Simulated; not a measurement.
Results of a calculation; reference values are marked as such.
Coulomb parameter of the 6d shell of the seaborgium ion Sg3+ in the model configuration [Rn] 5f14 6d2 7s1, as a second difference U = [E(n + 0.5) + E(n - 0.5) - 2 E(n)] / (0.5)^2 with all orbitals relaxed. "Bare": the charge of the atom changes with n. "Screened": the 7s shell takes up the change at fixed total charge, which measures U(6d,6d) + U(7s,7s) - 2 U(6d,7s). Code: a radial shooting solver on a logarithmic mesh with Libxc functionals. Model: scalar-relativistic Kohn-Sham, r2SCAN, spin-unpolarised, spherical densities, finite nucleus; meta-GGA in the generalised Kohn-Sham scheme; Fermi nuclear charge, rms radius 5.97 fm (estimated from 0.836 A^(1/3) + 0.57 fm).

case                   configuration  E - E(n) (eV)
start              [Rn] 5f14 6d2 7s1          0.000
bare +0.5        [Rn] 5f14 6d2.5 7s1        -13.879
bare -0.5        [Rn] 5f14 6d1.5 7s1         16.568
screened +0.5  [Rn] 5f14 6d2.5 7s0.5          0.062
screened -0.5  [Rn] 5f14 6d1.5 7s1.5         -0.034

U(bare) = 10.755 eV, U(screened by 7s) = 0.111 eV, against the Slater integral F0(6d,6d) = 12.660 eV with frozen orbitals.

Cost: 5 timed runs behind this needed 0.17 to 0.2 s of wall time each (median 0.2 s), on one thread (processor not recorded).
